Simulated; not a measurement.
## Nudged elastic band run: AlFH₃Sb

input.yaml

```yaml
crystal:
  periodic: [false, false, false]
  atoms:
    - { symbol: F, position_ang: [-1.152105, -1.586614, 1.247569] }
    - { symbol: Al, position_ang: [-0.309474, -1.013226, -0.072099] }
    - { symbol: Sb, position_ang: [1.312494, 0.99936, 0.327846] }
    - { symbol: H, position_ang: [-0.562435, -1.81811, -1.431033] }
    - { symbol: H, position_ang: [0.779973, 1.577728, -1.21256] }
    - { symbol: H, position_ang: [-0.026353, 1.776961, 1.094076] }
basis:
  gaussian: { orbitals: def2-SVP }
hamiltonian:
  xc: lda
neb:
  order_check: false
  images: 5
  f_tol: 0.03
  max_iterations: 60
  optimiser: lbfgs
  climbing: immediate
  final_atoms:
    - { symbol: F, position_ang: [-1.13222512, -1.59306241, 1.25612798] }
    - { symbol: Al, position_ang: [-0.52639911, -0.9100573, -0.13888713] }
    - { symbol: Sb, position_ang: [-0.08518725, 1.66752793, -0.0984055] }
    - { symbol: H, position_ang: [-0.34250176, -1.92336051, -1.36212976] }
    - { symbol: H, position_ang: [1.31744682, 1.32773818, -1.05107819] }
    - { symbol: H, position_ang: [0.81096641, 1.36731312, 1.34817162] }
  initial_path:
    images:
      - { positions_ang: [[-1.152105, -1.586614, 1.247569], [-0.309474, -1.013226, -0.072099], [1.312494, 0.99936, 0.327846], [-0.562435, -1.81811, -1.431033], [0.779973, 1.577728, -1.21256], [-0.026353, 1.776961, 1.094076]] }
      - { positions_ang: [[-1.18432772, -1.61973861, 1.28637222], [-0.35484496, -1.00554524, -0.07580209], [1.09731815, 1.12898184, 0.23244425], [-0.4967128, -1.80173252, -1.44225186], [0.91952258, 1.501257, -1.34979805], [0.06114474, 1.73287653, 1.30283452]] }
      - { positions_ang: [[-1.21655044, -1.65286322, 1.32517544], [-0.40021591, -0.99786448, -0.07950518], [0.88214231, 1.25860368, 0.13704249], [-0.4309906, -1.78535505, -1.45347071], [1.05907217, 1.424786, -1.48703609], [0.14864248, 1.68879207, 1.51159305]] }
      - { positions_ang: [[-1.24877316, -1.68598782, 1.36397866], [-0.44558687, -0.99018372, -0.08320827], [0.66696646, 1.38822552, 0.04164074], [-0.3652684, -1.76897757, -1.46468957], [1.19862175, 1.348315, -1.62427414], [0.23614022, 1.6447076, 1.72035157]] }
      - { positions_ang: [[-1.20992381, -1.65501269, 1.32802843], [-0.47252428, -0.96347491, -0.10176789], [0.41624856, 1.48132632, -0.00504134], [-0.35767952, -1.82043855, -1.43050296], [1.23823011, 1.34145606, -1.43320882], [0.42774895, 1.55224277, 1.59629159]] }
      - { positions_ang: [[-1.17107447, -1.62403755, 1.2920782], [-0.4994617, -0.93676611, -0.12032751], [0.16553065, 1.57442712, -0.05172342], [-0.35009064, -1.87189953, -1.39631636], [1.27783847, 1.33459712, -1.24214351], [0.61935768, 1.45977794, 1.4722316]] }
      - { positions_ang: [[-1.13222512, -1.59306241, 1.25612798], [-0.52639911, -0.9100573, -0.13888713], [-0.08518725, 1.66752793, -0.0984055], [-0.34250176, -1.92336051, -1.36212976], [1.31744682, 1.32773818, -1.05107819], [0.81096641, 1.36731312, 1.34817162]] }
```

Command:

```bash
$ dft run input.yaml --threads 1 --pin off --max-ram 2048MiB --backend cpu --events-out ev --progress --plain --runs-dir out
```

Output, in part (warnings, iteration lines, the closing report on the highest movable image, with atoms numbered from 0):

```
NEB end point (image 0): max|allowed force component| = 9.396e-3 eV/Å (the criterion of neb.relax_end_points is 1.000e-2)
NEB end point (image 6): max|allowed force component| = 5.673e-3 eV/Å (the criterion of neb.relax_end_points is 1.000e-2)
NEB iter   1: max|band force component| = 2.917e0 eV/Å  barrier→ = 2.7835 eV  barrier← = 2.7837 eV  CI = image 3  Δτ_max = 0.0462 Å  (192 SCF iters)
NEB iter   2: max|band force component| = 2.634e0 eV/Å  barrier→ = 2.4378 eV  barrier← = 2.4379 eV  CI = image 3  Δτ_max = 0.1720 Å  (138 SCF iters)
NEB iter   3: max|band force component| = 1.690e0 eV/Å  barrier→ = 1.8401 eV  barrier← = 1.8403 eV  CI = image 3  Δτ_max = 0.0827 Å  (138 SCF iters)
NEB iter   4: max|band force component| = 1.577e0 eV/Å  barrier→ = 1.6050 eV  barrier← = 1.6051 eV  CI = image 3  Δτ_max = 0.1237 Å  (134 SCF iters)
NEB iter   5: max|band force component| = 1.641e0 eV/Å  barrier→ = 1.3533 eV  barrier← = 1.3534 eV  CI = image 3  Δτ_max = 0.0241 Å  (135 SCF iters)
NEB iter   6: max|band force component| = 1.317e0 eV/Å  barrier→ = 1.2896 eV  barrier← = 1.2897 eV  CI = image 3  Δτ_max = 0.1190 Å  (137 SCF iters)
NEB iter   7: max|band force component| = 1.241e0 eV/Å  barrier→ = 1.1738 eV  barrier← = 1.1739 eV  CI = image 3  Δτ_max = 0.0666 Å  (135 SCF iters)
NEB iter   8: max|band force component| = 1.549e0 eV/Å  barrier→ = 1.1402 eV  barrier← = 1.1403 eV  CI = image 3  Δτ_max = 0.0240 Å  (136 SCF iters)
NEB iter   9: max|band force component| = 6.205e-1 eV/Å  barrier→ = 1.0935 eV  barrier← = 1.0936 eV  CI = image 3  Δτ_max = 0.0313 Å  (136 SCF iters)
NEB iter  10: max|band force component| = 6.442e-1 eV/Å  barrier→ = 1.0687 eV  barrier← = 1.0688 eV  CI = image 3  Δτ_max = 0.0116 Å  (134 SCF iters)
NEB iter  11: max|band force component| = 3.356e-1 eV/Å  barrier→ = 1.0532 eV  barrier← = 1.0533 eV  CI = image 3  Δτ_max = 0.0353 Å  (133 SCF iters)
NEB iter  12: max|band force component| = 1.185e0 eV/Å  barrier→ = 1.0459 eV  barrier← = 1.0460 eV  CI = image 3  Δτ_max = 0.0193 Å  (134 SCF iters)
NEB iter  13: max|band force component| = 3.020e-1 eV/Å  barrier→ = 1.0190 eV  barrier← = 1.0191 eV  CI = image 3  Δτ_max = 0.0105 Å  (132 SCF iters)
NEB iter  14: max|band force component| = 4.182e-1 eV/Å  barrier→ = 1.0152 eV  barrier← = 1.0153 eV  CI = image 3  Δτ_max = 0.0077 Å  (135 SCF iters)
NEB iter  15: max|band force component| = 2.460e-1 eV/Å  barrier→ = 1.0081 eV  barrier← = 1.0082 eV  CI = image 3  Δτ_max = 0.0312 Å  (127 SCF iters)
NEB iter  16: max|band force component| = 1.008e0 eV/Å  barrier→ = 1.0050 eV  barrier← = 1.0051 eV  CI = image 3  Δτ_max = 0.0164 Å  (135 SCF iters)
NEB iter  17: max|band force component| = 1.936e-1 eV/Å  barrier→ = 0.9862 eV  barrier← = 0.9864 eV  CI = image 3  Δτ_max = 0.0060 Å  (120 SCF iters)
NEB iter  18: max|band force component| = 2.658e-1 eV/Å  barrier→ = 0.9842 eV  barrier← = 0.9844 eV  CI = image 3  Δτ_max = 0.0046 Å  (127 SCF iters)
NEB iter  19: max|band force component| = 1.762e-1 eV/Å  barrier→ = 0.9811 eV  barrier← = 0.9812 eV  CI = image 3  Δτ_max = 0.0277 Å  (108 SCF iters)
NEB iter  20: max|band force component| = 7.732e-1 eV/Å  barrier→ = 0.9779 eV  barrier← = 0.9780 eV  CI = image 3  Δτ_max = 0.0126 Å  (135 SCF iters)
NEB iter  21: max|band force component| = 1.278e-1 eV/Å  barrier→ = 0.9669 eV  barrier← = 0.9671 eV  CI = image 3  Δτ_max = 0.0036 Å  (119 SCF iters)
NEB iter  22: max|band force component| = 1.707e-1 eV/Å  barrier→ = 0.9659 eV  barrier← = 0.9660 eV  CI = image 3  Δτ_max = 0.0027 Å  (108 SCF iters)
NEB iter  23: max|band force component| = 1.185e-1 eV/Å  barrier→ = 0.9646 eV  barrier← = 0.9647 eV  CI = image 3  Δτ_max = 0.0213 Å  (100 SCF iters)
NEB iter  24: max|band force component| = 5.345e-1 eV/Å  barrier→ = 0.9620 eV  barrier← = 0.9622 eV  CI = image 3  Δτ_max = 0.0088 Å  (138 SCF iters)
NEB iter  25: max|band force component| = 8.138e-2 eV/Å  barrier→ = 0.9567 eV  barrier← = 0.9568 eV  CI = image 3  Δτ_max = 0.0023 Å  (120 SCF iters)
NEB iter  26: max|band force component| = 1.075e-1 eV/Å  barrier→ = 0.9562 eV  barrier← = 0.9563 eV  CI = image 3  Δτ_max = 0.0016 Å  (99 SCF iters)
NEB iter  27: max|band force component| = 7.590e-2 eV/Å  barrier→ = 0.9557 eV  barrier← = 0.9558 eV  CI = image 3  Δτ_max = 0.0150 Å  (92 SCF iters)
NEB iter  28: max|band force component| = 3.451e-1 eV/Å  barrier→ = 0.9542 eV  barrier← = 0.9543 eV  CI = image 3  Δτ_max = 0.0057 Å  (138 SCF iters)
NEB iter  29: max|band force component| = 5.098e-2 eV/Å  barrier→ = 0.9519 eV  barrier← = 0.9520 eV  CI = image 3  Δτ_max = 0.0015 Å  (106 SCF iters)
NEB iter  30: max|band force component| = 6.620e-2 eV/Å  barrier→ = 0.9517 eV  barrier← = 0.9518 eV  CI = image 3  Δτ_max = 0.0010 Å  (95 SCF iters)
NEB iter  31: max|band force component| = 4.790e-2 eV/Å  barrier→ = 0.9515 eV  barrier← = 0.9516 eV  CI = image 3  Δτ_max = 0.0099 Å  (88 SCF iters)
NEB iter  32: max|band force component| = 2.113e-1 eV/Å  barrier→ = 0.9508 eV  barrier← = 0.9509 eV  CI = image 3  Δτ_max = 0.0035 Å  (140 SCF iters)
NEB iter  33: max|band force component| = 3.216e-2 eV/Å  barrier→ = 0.9499 eV  barrier← = 0.9500 eV  CI = image 3  Δτ_max = 0.0009 Å  (105 SCF iters)
NEB iter  34: max|band force component| = 3.965e-2 eV/Å  barrier→ = 0.9498 eV  barrier← = 0.9499 eV  CI = image 3  Δτ_max = 0.0006 Å  (88 SCF iters)
NEB iter  35: max|band force component| = 3.125e-2 eV/Å  barrier→ = 0.9497 eV  barrier← = 0.9498 eV  CI = image 3  Δτ_max = 0.0068 Å  (88 SCF iters)
NEB iter  36: max|band force component| = 1.269e-1 eV/Å  barrier→ = 0.9494 eV  barrier← = 0.9495 eV  CI = image 3  Δτ_max = 0.0021 Å  (126 SCF iters)
NEB iter  37: max|band force component| = 2.097e-2 eV/Å  barrier→ = 0.9491 eV  barrier← = 0.9492 eV  CI = image 3  Δτ_max = 0.0000 Å  (220 SCF iters)
Total energy: -15839.92957916 eV, -582.1066753441 hartree
Atom 0 at    -1.269586    -1.788176     1.266977 Å, force    -0.007181    -0.015132    -0.001880 eV/Å
Atom 1 at    -0.535290    -1.195824    -0.100162 Å, force     0.003860     0.000537    -0.011072 eV/Å
Atom 2 at     0.487102     1.037296     0.072431 Å, force     0.001186     0.002226    -0.000506 eV/Å
Atom 3 at    -0.473317    -1.993110    -1.465504 Å, force    -0.012326    -0.020396     0.009155 eV/Å
Atom 4 at     1.274096     1.794050    -1.206016 Å, force     0.005560     0.020345     0.011407 eV/Å
Atom 5 at     0.559095     2.081864     1.386074 Å, force     0.008900     0.012420    -0.007104 eV/Å
Dipole moment:     0.149509     0.184216    -0.184571 e Å
```

The forces met the threshold. Another band between the same ends (5 images) ends at a top of the same energy, where a vibrational analysis finds 1 clearly imaginary mode.

Final band (atoms are numbered from 1 in the order of the input):

```csv
image,path coordinate (Å),energy (kcal/mol),height of Sb3 over the plane of its neighbours (Å)
0,0.00,0.0,1.14
1,0.50,2.1,0.96
2,0.99,11.6,0.56
3,1.48,21.9,0.00
4,1.98,11.5,-0.56
5,2.48,2.0,-0.96
6,2.98,0.0,-1.14
```

The run took 3.7 min on 1 CPU thread of a shared host.
